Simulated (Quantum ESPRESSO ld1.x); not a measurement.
Values are calculated unless marked as measured or tabulated.
Fr IV, configuration [Hg] 6p4. Level of theory: non-relativistic Kohn-Sham, PBEsol, spin-unpolarised, spherical densities, point nucleus; relativity is left out, which matters for an element this heavy (ld1.x of Quantum ESPRESSO 7.5).

Radial electron density D(r) = 4 pi r^2 rho(r):

r (bohr)  D(r) (e/bohr)
0.002042          17.41
0.002396          22.55
0.002812          28.89
0.0033            36.56
0.003841          45.11
0.004508          55.36
0.00529           66.62
0.006208          78.38
0.007227          89.29
0.008481          99.50
0.009953          107.3
0.01168           111.8
0.01371           112.4
0.01596           110.1
0.01872           106.3
0.02197           104.0
0.02579           106.3
0.03002           114.8
0.03523           129.6
0.04134           146.1
0.04851           157.8
0.05693           159.3
0.06628           151.1
0.07778           139.5
0.09127           134.8
0.1071            141.4
0.1247            151.2
0.1463            150.9
0.1717            132.7
0.2015            107.7
0.2365            95.43
0.2753            101.1
0.3231            109.8
0.3791            102.0
0.4449            76.35
0.5179            50.51
0.6078            35.38
0.7133            31.69
0.837             29.71
0.9823            23.84
1.143             16.36
1.342             10.21
1.575             6.970
1.848             5.343
2.151             3.989
2.525             2.453
2.963             1.169
3.477            0.4174
4.08             0.1090
4.75            0.02183
5.574          0.002667
6.541         0.0002016

D(r) has 4 maxima, at r = 0.0131, 0.0534, 0.135, 0.331 bohr, and minima at 0.0223, 0.0898, 0.240 bohr, inside which lie 1.92, 11.43, 30.72 electrons.

Time and hardware: the run behind this took 1.1 s of wall time on one thread (processor not recorded).
